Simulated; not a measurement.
Consider the formal exchange of groups at the Si–C bond: `[SiH3]C[SiH](Cl)Cl` + `[CH3][GaH][F]` → `[CH3][Ga]([F])[SiH3]` + `C[SiH](Cl)Cl`.

Isolated molecules relaxed with PBE0-D4/def2-TZVP; ΔE leaves out vibrations. CBS: MP2 limit from def2 TZ/QZ plus the TZ coupled-cluster correction, frozen cores. DFT in def2-TZVPP. B3LYP here is the variant with VWN-RPA as its local correlation; programs differ in this. HSE06 is defined as in plane-wave codes. For Ga outer-core shells are correlated without core-valence functions, which leaves a few kJ/mol of doubt a bond. Scalar relativity is left out up to krypton. Each species was taken in one conformer, which may not be the lowest.

```
             level  ΔE (kJ/mol)  difference from CCSD(T)/CBS
       LDA (SPW92)        -23.5                         -5.4
         revPBE-D4        -24.9                         -6.8
            B97M-V        -17.9                          0.2
          B3LYP-D4        -21.7                         -3.6
          HSE06-D4        -24.2                         -6.1
               PBE        -32.6                        -14.5
           r2SCANh        -22.1                         -4.0
             BHLYP        -21.8                         -3.7
RPA@PBE/def2-TZVPP        -16.4                          1.7
SCS-MP2/def2-QZVPP        -11.7                          6.4
       CCSD(T)/CBS        -18.1                            0
```

Largest T1 diagnostic among the species: 0.014.

The D4 term adds +6.6 kJ/mol with B3LYP and +3.6 kJ/mol with PBE0; it sums over pairs of atoms, weighted by their polarisabilities, and B3LYP, whose exchange is more repulsive, gets the larger term. From BLYP to BHLYP (50 % exact exchange), in def2-TZVPP and without D4, ΔE moves by +11.5 kJ/mol.

CCSD(T)/CBS has its own doubt, a few kJ/mol and more with outer-core shells, so smaller differences from it don't rank the levels.

Wall times of runs on species here (7 to 11 atoms): revPBE-D4/def2-TZVPP single point (4 runs), 1.1 to 3.3 s each; PBE0-D4/def2-TZVPP single point (4 runs), 1.3 to 6 s each; B3LYP-D4/def2-TZVPP single point (4 runs), 1.7 to 9.5 s each; B97M-V/def2-TZVPP single point (4 runs), 4.7 to 15 s each; MP2/def2-QZVPP single point (4 runs), 8 to 33 s each; PBE0-D4/def2-TZVP vibrational analysis (4 runs), 39 s to 4 min each. They ran on 2 to 4 threads of Arm Neoverse V1 (where recorded). Some hosts were shared with other jobs. The program was a development build.
